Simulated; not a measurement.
Consider the substitution at a C–O bond: `CO[SiH](Cl)Cl` + `[OH][Mg][SH]` → `C[S][Mg][OH]` + `O[SiH](Cl)Cl`.

Computed with an electronic-structure code on PBE0-D4/def2-TZVP structures; ΔE is electronic, products minus reactants. CCSD(T)/CBS is the MP2 limit (def2-TZVPP, def2-QZVPP) plus CCSD(T) − MP2 in def2-TZVPP, frozen cores. This one scheme is used for every species. DFT in def2-TZVPP. B3LYP here is the variant with VWN-RPA as its local correlation; programs differ in this. HSE06 is defined as in plane-wave codes. For Mg outer-core shells are correlated without core-valence functions, which leaves a few kJ/mol of doubt a bond. One conformer a species, not always the lowest.

`CO[SiH](Cl)Cl`:

```xyz
9

C     1.281   -0.433    0.375
O     0.107   -0.722   -0.361
Si   -1.211    0.201   -0.473
Cl   -2.031    0.523    1.371
Cl   -0.752    2.028   -1.267
H     1.055   -0.311    1.438
H     1.965   -1.272    0.250
H     1.759    0.477    0.002
H    -2.175   -0.491   -1.336
```

`[OH][Mg][SH]`:

Cartesian coordinates in Å:
```
O 0.809 1.607 0.256
Mg -0.109 0.109 0.208
S -1.359 -1.800 0.125
H 1.447 2.283 0.436
H -0.789 -2.198 -1.026
```

`C[S][Mg][OH]`:

Cartesian coordinates in Å:
```
C 0.260 0.507 1.658
S -0.873 -0.770 1.006
Mg -0.493 -0.717 -1.244
O -0.140 -0.670 -2.967
H 0.119 0.535 2.738
H 1.304 0.265 1.459
H 0.032 1.496 1.261
H -0.211 -0.647 -3.911
```

`O[SiH](Cl)Cl`:

```xyz
6

O     1.003    0.624   -0.633
Si   -0.298   -0.194   -0.118
Cl   -1.535    1.002    0.981
Cl    0.240   -1.768    1.066
H     1.594    1.022    0.009
H    -1.005   -0.684   -1.306
```

| level | ΔE (kJ/mol) | difference from CCSD(T)/CBS |
| --- | --- | --- |
| LDA (SPW92) | -16.2 | 2.5 |
| revPBE-D4 | -20.3 | -1.6 |
| B3LYP-D4 | -13.2 | 5.5 |
| HSE06-D4 | -19.1 | -0.4 |
| ωB97X-V | -13.1 | 5.6 |
| PBE | -21.6 | -2.9 |
| PBE0 | -20.5 | -1.8 |
| LC-ωPBE | -17.9 | 0.8 |
| HF/def2-TZVPP | -7.4 | 11.3 |
| CCSD/def2-TZVPP | -13.6 | 5.1 |
| CCSD(T)/CBS | -18.7 | 0 |

Largest T1 diagnostic among the species: 0.010.

At CCSD(T), def2-SVP lies +20.1 kJ/mol from the extrapolated value and def2-TZVPP +3.8 kJ/mol. From BLYP to BHLYP (50 % exact exchange), in def2-TZVPP and without D4, ΔE moves by +4.1 kJ/mol.

CCSD(T)/CBS has its own doubt, a few kJ/mol and more with outer-core shells, so smaller differences from it don't rank the levels.

Wall times of runs on species here (5 to 9 atoms): HSE06-D4/def2-TZVPP single point (2 runs), 1.2 to 3.2 s each on 2 threads; PBE-D4/def2-TZVPP single point (4 runs), 1.1 to 4.3 s each on 2 to 4 threads; B3LYP-D4/def2-TZVPP single point (4 runs), 1.4 to 9 s each on 2 to 4 threads; wB97X-V/def2-TZVPP single point (4 runs), 3.1 to 11 s each on 2 to 4 threads; CCSD(T)/def2-TZVPP single point (4 runs), 11 s to 2.1 min each on 2 to 4 threads, plus one NVIDIA H100 GPU for one of the runs; CCSD(T)/def2-QZVPP single point, 1.9 min on one NVIDIA H100 GPU, with 2 threads. The processor was Arm Neoverse V1 (where recorded). Some hosts and some GPUs were shared with other jobs. The program was a development build.
